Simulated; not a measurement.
All-electron atom: the actinium ion Ac2+ in [Rn] 7s1.

All-electron calculation, scalar-relativistic Kohn-Sham, exchange-only LDA, spin-polarised, spherical densities, point nucleus; open shells are filled with parallel spins first (spin-orbit coupling, left out, can overturn this in heavy ions). Program: a radial shooting solver on a logarithmic mesh with Libxc functionals.

Energy parts (eV):
part                   energy
total              -698812.22
kinetic             811990.47
electron-nucleus  -1760157.25
Hartree             260839.09
exchange            -11484.53

Orbitals (lengths in bohr, moments of r in powers of bohr; r(max) is where P^2 peaks):
orbital  occ.  eigenvalue (eV)      <r^2>    r(max)
1s up       1        -107055.0  0.0002870  0.008610
1s down     1        -107054.9  0.0002870  0.008610
2s up       1        -19773.95   0.004308   0.05079
2s down     1        -19773.94   0.004308   0.05079
2p up       3        -16605.65   0.003793   0.04304
2p down     3        -16605.65   0.003793   0.04304
3s up       1        -4939.671    0.02762    0.1436
3s down     1        -4939.666    0.02762    0.1436
3p up       3        -4052.958    0.02928    0.1455
3p down     3        -4052.953    0.02928    0.1455
3d up       5        -3245.080    0.02433    0.1187
3d down     5        -3245.076    0.02433    0.1187
4s up       1        -1235.664     0.1288    0.3204
4s down     1        -1235.657     0.1288    0.3204
4p up       3        -945.7461     0.1494    0.3411
4p down     3        -945.7375     0.1494    0.3411
4d up       5        -641.1759     0.1641    0.3447
4d down     5        -641.1665     0.1641    0.3447
4f up       7        -313.2579     0.1689    0.3016
4f down     7        -313.2483     0.1689    0.3016
5s up       1        -275.2734     0.5693    0.6733
5s down     1        -275.2544     0.5693    0.6733
5p up       3        -187.5376     0.7272    0.7484
5p down     3        -187.5126     0.7271    0.7484
5d up       5         -92.6631      1.052    0.8577
5d down     5         -92.6262      1.052    0.8576
6s up       1         -53.3819      2.837     1.458
6s down     1         -53.2921      2.822     1.458
6p up       3         -32.6865      4.306     1.744
6p down     3         -32.4515      4.213     1.740
7s up       1         -14.5334      15.42     3.438
7s down     0         -13.0305      15.07     3.355

The highest occupied level is 7s up at -14.533 eV. Spin moment in Bohr magnetons: 1.

The run behind this took 0.33 s on one thread (processor not recorded).
